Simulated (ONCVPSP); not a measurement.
## Scattering properties, ONCV potential for tin (Sn)

tin, optimised norm-conserving Vanderbilt (ONCV), made with ONCVPSP 4.0.1 (PBE, scalar-relativistic). Core [Kr], reference 4d10 5s2 (charge +2). Waves: 5s: rc 2.00 bohr, ncon 4, nbas 8, qcut 3.2 1/bohr, 1 projector; p scattering state at 0.02 Ha: rc 1.95 bohr, ncon 4, nbas 9, qcut 3.8 1/bohr, 3 projectors, debl 1.3 Ha; 4d: rc 1.50 bohr, ncon 4, nbas 9, qcut 11.5 1/bohr, 2 projectors, debl 1.9 Ha. Local part: polynomial inside 1.30 bohr (lpopt 5, dvloc0 6 Ha). Core correction: polynomial model core, fcfact 0.45.

In the p channel the program set the typed energies aside and used 0.050, 1.350, 2.650 Ha.

The phase is arctan(r·R′/R) of the radial function R(r), unwrapped; energies in Ha, scanned from -3 to 5 Ha. A pole is an energy at which the radial function vanishes at the test radius. The pseudo phase is shifted by a multiple of π to meet the all-electron one at the reference energy, and phase errors are pseudo minus all-electron; the curves can meet again beyond the range given. Levels narrower than the energy grid can be missing from the lists of poles. Where the grid stepped over a known ghost or core level, its pole and its step of π were put in at the level’s energy.

```tsv
channel	radius (bohr)	reference energy (Ha)	poles, all-electron	poles, pseudo	unbroken range about the reference energy with phases within 0.05 rad	phase error 1 Ha above the reference energy (rad)
s	2.03	-0.96	1.06	-1.26, 1.04	-1.2 to 2.3	+0.004
p	1.98	0.05	2.25	2.25	the whole range	+0.000
d	1.52	-1.59	-0.73	-0.73	the whole range	-0.000
```

Note: ghosts flagged at negative energy: s at -34.3 eV, p at -90.1 eV (a further GHOST(-) flag falls on a real empty level of the atom); GHOST(+) flags only above 600 eV. A true bound ghost makes a file unfit for plane-wave use.

Phases in the s channel:

| E (Ha) | all-electron | pseudo |
| --- | --- | --- |
| -2.98 | 1.175 | 4.299 |
| -2.76 | 1.131 | 4.251 |
| -2.54 | 1.072 | 4.188 |
| -2.32 | 0.991 | 4.100 |
| -2.10 | 0.873 | 3.972 |
| -1.88 | 0.692 | 3.776 |
| -1.66 | 0.404 | 3.467 |
| -1.44 | -0.018 | 3.021 |
| -1.22 | -0.481 | -0.332 |
| -1.00 | -0.835 | -0.834 |
| -0.78 | -1.061 | -1.059 |
| -0.56 | -1.206 | -1.201 |
| -0.34 | -1.304 | -1.299 |
| -0.12 | -1.374 | -1.369 |
| 0.10 | -1.427 | -1.423 |
| 0.32 | -1.470 | -1.466 |
| 0.54 | -1.505 | -1.503 |
| 0.76 | -1.535 | -1.535 |
| 0.98 | -1.562 | -1.563 |
| 1.20 | -1.587 | -1.591 |
| 1.42 | -1.610 | -1.618 |
| 1.64 | -1.633 | -1.646 |
| 1.86 | -1.657 | -1.677 |
| 2.08 | -1.682 | -1.712 |
| 2.30 | -1.709 | -1.756 |
| 2.52 | -1.740 | -1.814 |
| 2.74 | -1.777 | -1.901 |
| 2.96 | -1.822 | -2.046 |
| 3.18 | -1.882 | -2.341 |
| 3.40 | -1.967 | -2.997 |
| 3.62 | -2.095 | -3.780 |
| 3.84 | -2.311 | -4.171 |
| 4.06 | -2.694 | -4.351 |
| 4.28 | -3.270 | -4.451 |
| 4.50 | -3.779 | -4.514 |
| 4.72 | -4.080 | -4.559 |
| 4.94 | -4.251 | -4.592 |

The ONCVPSP run behind this needed 4.6 s on one thread (processor not recorded).
